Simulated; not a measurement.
Reaction (redistribution): `C[SiH]([SiH3])[SeH]` + `C=[N][AlH][CH2]C` → `C=N[SiH](C)[SiH3]` + `C[CH2][AlH][SeH]`

Program: an electronic-structure code. Geometries: PBE0-D4/def2-TZVP. ΔE: electronic, gas phase. CBS: MP2 limit from def2 TZ/QZ plus the TZ coupled-cluster correction, frozen cores. DFT in def2-TZVPP. B3LYP here is the variant with VWN-RPA as its local correlation; programs differ in this. For Se outer-core shells are correlated without core-valence functions, which leaves a few kJ/mol of doubt a bond. Scalar relativity is left out up to krypton. Each species was taken in one conformer, which may not be the lowest.

```
             level  ΔE (kJ/mol)  difference from CCSD(T)/CBS
         r2SCAN-D4        -19.0                          3.5
           PBE0-D4        -20.1                          2.4
          B3LYP-D4        -17.8                          4.7
           ωB97X-V        -21.3                          1.2
            B2PLYP        -18.9                          3.6
               PBE        -15.3                          7.2
             B3LYP        -15.5                          7.0
    MP2/def2-TZVPP        -22.9                         -0.4
SCS-MP2/def2-TZVPP        -22.1                          0.4
   CCSD/def2-TZVPP        -23.3                         -0.8
CCSD(T)/def2-TZVPP        -23.8                         -1.3
     HF/def2-QZVPP        -24.0                         -1.5
    MP2/def2-QZVPP        -22.1                          0.4
SCS-MP2/def2-QZVPP        -21.4                          1.1
      HF/CBS(def2)        -23.9                         -1.4
    CCSD/CBS(def2)        -22.0                          0.5
       CCSD(T)/CBS        -22.5                            0
```

Largest T1 diagnostic among the species: 0.013.

From PBE to PBE0 (25 % exact exchange), in def2-TZVPP and without D4, ΔE moves by −3.2 kJ/mol.

CCSD(T)/CBS has its own doubt, a few kJ/mol and more with outer-core shells, so smaller differences from it don't rank the levels.

Wall times of runs on species here (11 to 14 atoms): PBE0-D4/def2-TZVPP single point (4 runs), 3.1 to 7 s each; r2SCAN-D4/def2-TZVPP single point (4 runs), 6 to 10 s each; wB97X-V/def2-TZVPP single point (4 runs), 8.5 to 18 s each; MP2/def2-QZVPP single point (4 runs), 30 to 60 s each; PBE0-D4/def2-TZVP vibrational analysis (2 runs), 1.9 to 3.2 min each; CCSD(T)/def2-TZVPP single point (4 runs), 2.9 to 22 min each. They ran on 4 threads of Arm Neoverse N1 or Arm Neoverse V1 (where recorded). Some hosts were shared, so the times are rough. The program was a development build.
